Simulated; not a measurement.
Fl, configuration [Rn] 5f14 6d10 7s2 7p2 (a chosen configuration; the ground configuration is not known).

Method: scalar-relativistic Kohn-Sham, PBE, spin-polarised, spherical densities, finite nucleus; open shells are filled with parallel spins first (spin-orbit coupling, left out, can overturn this in heavy ions); Fermi nuclear charge, rms radius 6.1 fm (estimated from 0.836 A^(1/3) + 0.57 fm); computed with a radial shooting solver on a logarithmic mesh with Libxc functionals.

Energy parts (hartree):
| part | energy |
|---|---|
| total | -49230.8270 |
| kinetic | 66227.2186 |
| electron-nucleus | -132156.3775 |
| Hartree | 17404.7904 |
| exchange-correlation | -706.4585 |

Orbitals (lengths in bohr, moments of r in powers of bohr; r(max) is where P^2 peaks):
| orbital | occ. | eigenvalue (hartree) | r(max) |
|---|---|---|---|
| 1s up | 1 | -7417.032 | 0.005008 |
| 1s down | 1 | -7417.032 | 0.005008 |
| 2s up | 1 | -1523.702 | 0.03307 |
| 2s down | 1 | -1523.702 | 0.03307 |
| 2p up | 3 | -1129.394 | 0.03107 |
| 2p down | 3 | -1129.394 | 0.03107 |
| 3s up | 1 | -410.2377 | 0.09615 |
| 3s down | 1 | -410.2375 | 0.09615 |
| 3p up | 3 | -305.3325 | 0.1054 |
| 3p down | 3 | -305.3323 | 0.1054 |
| 3d up | 5 | -244.0225 | 0.08758 |
| 3d down | 5 | -244.0223 | 0.08758 |
| 4s up | 1 | -118.2868 | 0.2134 |
| 4s down | 1 | -118.2866 | 0.2134 |
| 4p up | 3 | -84.37652 | 0.2406 |
| 4p down | 3 | -84.37624 | 0.2406 |
| 4d up | 5 | -61.07136 | 0.2436 |
| 4d down | 5 | -61.07108 | 0.2436 |
| 4f up | 7 | -39.76772 | 0.2049 |
| 4f down | 7 | -39.76745 | 0.2049 |
| 5s up | 1 | -31.26806 | 0.4243 |
| 5s down | 1 | -31.26756 | 0.4243 |
| 5p up | 3 | -19.93565 | 0.4888 |
| 5p down | 3 | -19.93520 | 0.4888 |
| 5d up | 5 | -11.39090 | 0.5370 |
| 5d down | 5 | -11.39029 | 0.5370 |
| 6s up | 1 | -5.96386 | 0.8345 |
| 6s down | 1 | -5.96248 | 0.8345 |
| 5f up | 7 | -3.61423 | 0.5881 |
| 5f down | 7 | -3.61336 | 0.5881 |
| 6p up | 3 | -2.84523 | 1.015 |
| 6p down | 3 | -2.84423 | 1.016 |
| 6d up | 5 | -0.63038 | 1.295 |
| 6d down | 5 | -0.62211 | 1.293 |
| 7s up | 1 | -0.57707 | 1.892 |
| 7s down | 1 | -0.55053 | 1.875 |
| 7p up | 2 | -0.13334 | 2.850 |
| 7p down | 0 | -0.09018 | 2.821 |

The highest occupied level is 7p up at -3.628 eV. Spin moment in Bohr magnetons: 2. The electron density at the nucleus is 4.888e+07 e/bohr^3 (large components only). The density falls to 0.001 e/bohr^3 at r = 4.83 bohr.

The run behind this took 0.45 s of wall time on one thread (processor not recorded).
